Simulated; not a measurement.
Reaction (ligand exchange at the Si–C bond): `N[SiH](O)C=S` + H–F → `N[SiH](O)F` + `C=S`

Calculated with an electronic-structure code (gas phase, PBE0-D4/def2-TZVP geometries, no zero-point term in ΔE). CBS: MP2 limit from def2 TZ/QZ plus the TZ coupled-cluster correction, frozen cores. This one scheme is used for every species. Functionals use def2-TZVPP. B3LYP here is the variant with VWN-RPA as its local correlation; programs differ in this. HSE06 is defined as in plane-wave codes. One conformer a species, not always the lowest.

Task: Is it downhill or uphill in electronic energy at CCSD(T)/CBS, and by how much? (Best estimate.)

Result: Computed: Downhill: ΔE = -1.60 eV.

Task: What do these levels give: B97M-V, B3LYP, HSE06, MP2/def2-SVP, HF/def2-TZVPP, CCSD/CBS(def2)? (An estimate is asked.)

Result: Computed: B97M-V -1.72, B3LYP -1.74, HSE06 -1.60, MP2/def2-SVP -1.60, HF/def2-TZVPP -1.91, CCSD/CBS(def2) -1.65 eV.

Largest T1 diagnostic among the species: 0.016.

Leaving LDA and LC-ωPBE aside and taking each functional with its dispersion term where it has one, the values, not all of them listed here, spread over 0.27 eV, from B97M-V to revPBE-D4. LDA lies +0.03 eV from PBE without D4. From PBE to PBE0 (25 % exact exchange), in def2-TZVPP and without D4, ΔE moves by −0.04 eV. In def2-TZVPP, CCSD(T) changes the Hartree–Fock value by +0.28 eV (the triples alone add +0.05 eV) and MP2 changes it by +0.31 eV.

Wall-clock times of runs on species here (2 to 10 atoms): revPBE-D4/def2-TZVPP single point (4 runs), 0.15 to 3.2 s each; PBE0-D4/def2-TZVP vibrational analysis (4 runs), 1.2 s to 2.3 min each. They ran on 2 to 4 threads of AMD EPYC 7R13 or Arm Neoverse V1 (where recorded). Some hosts were shared, so the times are rough. The program was a development build.
